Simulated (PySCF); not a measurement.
CH7GaO, neutral, multiplicity 1. Atoms are numbered in the order given.

```xyz
10

Ga     0.4567     0.1236     0.0000
H      1.1957    -0.2500     1.3530
H      1.1957    -0.2500    -1.3530
C     -0.9263     1.5311     0.0000
H     -1.5680     1.4714    -0.8937
H     -1.5680     1.4714     0.8937
H     -0.4536     2.5281     0.0000
O     -0.7853    -1.6913     0.0000
H     -0.5591    -2.2293    -0.7711
H     -0.5591    -2.2293     0.7711
```

Geometry optimised at ωB97X-D3(BJ)/def2-SVP. The structure was generated by enumeration; whether it is a known compound was not checked.

Calculation: PBE0/def2-TZVPD (PySCF).

Symmetry labels are those of the subgroup Cs that the program uses (full group Cs).

Question: List the valence orbital energies around the gap with their symmetry. (Estimate from the structure and the level; the computed values follow.)

Answer: 
```tsv
orbital	symmetry	energy (eV)
HOMO−7	A"	-16.78
HOMO−6	A'	-13.79
HOMO−5	A'	-11.96
HOMO−4	A"	-10.51
HOMO−3	A'	-10.51
HOMO−2	A'	-10.13
HOMO−1	A"	-7.59
HOMO	A'	-7.35
LUMO	A'	-0.85
LUMO+1	A'	0.50
LUMO+2	A'	0.86
LUMO+3	A"	1.03
```
